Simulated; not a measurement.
Results of a calculation; reference values are marked as such.
Au+, 78 electrons, occupied as [Kr] 4d10 4f14 5p6 5d10 6p2 (not the ground configuration). Code: a radial shooting solver on a logarithmic mesh with Libxc functionals. Model: Dirac Kohn-Sham, SOGGA, spin-unpolarised, spherical densities, point nucleus; open shells fill j = l - 1/2 first.

Spin-orbit splittings of the eigenvalues, e(l+1/2) - e(l-1/2), with zeta = 2 splitting/(2l+1) and mean radii in bohr:

| shell | occ. | splitting (eV) | zeta (eV) | <r> j=l-1/2 | <r> j=l+1/2 |
|---|---|---|---|---|---|
| 2p | 6 | 1835 | 1223 | 0.05799 | 0.06654 |
| 3p | 6 | 404.9 | 269.9 | 0.1736 | 0.1893 |
| 3d | 10 | 87.04 | 34.81 | 0.1648 | 0.1696 |
| 4p | 6 | 97.22 | 64.81 | 0.4093 | 0.4433 |
| 4d | 10 | 18.12 | 7.249 | 0.4515 | 0.4627 |
| 4f | 14 | 3.841 | 1.097 | 0.4920 | 0.4988 |
| 5p | 6 | 17.46 | 11.64 | 0.9844 | 1.076 |
| 5d | 10 | 1.976 | 0.7904 | 1.389 | 1.437 |
| 6p | 2 | 1.513 | 1.009 | 2.957 | 3.281 |

The calculation behind this took 0.19 s (wall time) on one thread of Arm Neoverse V2. The host was shared with other jobs, which can slow a run.
